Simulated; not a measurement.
Results of a calculation; reference values are marked as such.
Polarisability of the zinc ion Zn2+, [Ar] 3d10, at imaginary frequency. Level of theory: non-relativistic Kohn-Sham, LDA (Slater exchange, VWN5 correlation), spin-polarised, spherical densities, point nucleus (a radial shooting solver on a logarithmic mesh with Libxc functionals). Response by self-consistent Sternheimer equations with the Hartree and adiabatic LDA kernel.

w (hartree)  alpha1(iw) (bohr^3)  alpha2(iw) (bohr^5)
0.00266                    2.896                9.566
0.0143                     2.895                9.556
0.0360                     2.891                9.499
0.0697                     2.877                9.321
0.118                      2.842                8.912
0.186                      2.767                8.173
0.280                      2.629                7.117
0.413                      2.402                5.914
0.605                      2.085                4.754
0.892                      1.702                3.696
1.35                       1.291                2.710
2.12                      0.8826                1.790
3.59                      0.5094               0.9909
6.94                      0.2184               0.4007
17.5                     0.05173              0.08528

Static values: alpha1 = 2.896 bohr^3 (0.4291 angstrom^3; uncoupled 3.674), alpha2 = 9.567 bohr^5, alpha3 = 35.49 bohr^7. C6 = 7.779, C8 = 94.59, triple-dipole C9 = 14.82 atomic units. One-pole (London) frequency 4 C6 / (3 alpha1^2) = 1.237 hartree, against 1.156 for minus the highest occupied eigenvalue. The dipole shielding factor is 0.934, as the force sum rule N/Z = 0.933 demands.

Cost: the calculation behind this took 1.1 s of wall time on one thread (processor not recorded).
